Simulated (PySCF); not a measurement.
C5H8N2.
SMILES: `C(/C)(=N/N=C)C=C`

Method used: TDDFT CAM-B3LYP/def2-SVPD, vertical, gas phase, core orbitals frozen in the response (PySCF). Isolated species at its GFN2-xTB geometry (one conformer only). Torsions of this conformer, `[CH2:1]=[CH:2]/[C:3]([CH3:4])=[N:5]/[N:6]=[CH2:7]`: C1–C2–C3–C4 -4°, C3–N5–N6–C7 104°.

**Question.** List the vertical singlet excitations with oscillator strengths and describe the spectrum.

**Answer.** 

```
state  E (eV)  ν̃ (cm⁻¹)       f   main configurations (H = HOMO, L = LUMO)
   S1    4.57      36850   0.044        H→L+1 (49%), H-1→L (24%), H→L (18%)
   S2    4.72      38050  0.0007                   H-1→L (69%), H→L+1 (22%)
   S3    5.37      43330   0.670                     H→L (77%), H→L+1 (17%)
   S4    6.20      50040   0.395                              H-1→L+1 (88%)
   S5    6.52      52620   0.029                                H→L+2 (91%)
   S6    7.06      56980  0.0083  H-2→L (45%), H-1→L+2 (29%), H-1→L+3 (11%)
   S7    7.09      57150  0.0070    H-2→L (32%), H→L+3 (32%), H-1→L+2 (19%)
   S8    7.18      57900   0.036                 H→L+3 (50%), H-1→L+2 (24%)
```

Triplets, Tamm–Dancoff:

```json
{"state": "T1", "E (eV)": "3.06", "λ (nm)": "404.5", "main configurations (H = HOMO, L = LUMO)": "H→L (89%)"}
{"state": "T2", "E (eV)": "3.82", "λ (nm)": "324.5", "main configurations (H = HOMO, L = LUMO)": "H-1→L+1 (48%), H-1→L (30%), H→L+1 (12%)"}
{"state": "T3", "E (eV)": "4.03", "λ (nm)": "307.3", "main configurations (H = HOMO, L = LUMO)": "H→L+1 (64%), H-1→L (20%)"}
```

The lowest singlet comes at 271 nm (441 kJ/mol) in the ultraviolet; it is of moderate strength; its leading configuration is HOMO→LUMO+1 (49%). The most intense listed level is S3 at 5.37 eV (231 nm, f = 0.670), 0.80 eV above S1. Löwdin shares by element: HOMO nitrogen 45%, carbon 29% or more (atoms not listed hold the other 26%); LUMO carbon 50% or more, nitrogen 21% or more (atoms not listed hold the other 29%). The oscillator strengths of these states sum to 1.191; summed over the whole spectrum of an exact calculation they would give the number of electrons, 52 (Thomas–Reiche–Kuhn). Orbital energies (eV): HOMO-3 -11.43, HOMO-2 -9.98, HOMO-1 -8.41, HOMO -7.70, LUMO 0.00, LUMO+1 0.84, LUMO+2 1.43. Of the 8 states listed, 5 reach f = 0.01 and none stays under 0.0005. Singlets were solved by full linear response, triplets in the Tamm–Dancoff approximation.

Run time: the TDDFT CAM-B3LYP/def2-SVPD run behind this (15 atoms in its input) took 52 s of wall time on one thread of Intel Xeon Platinum 8375C, with a peak memory of 0.92 GiB. The host was shared with other jobs.
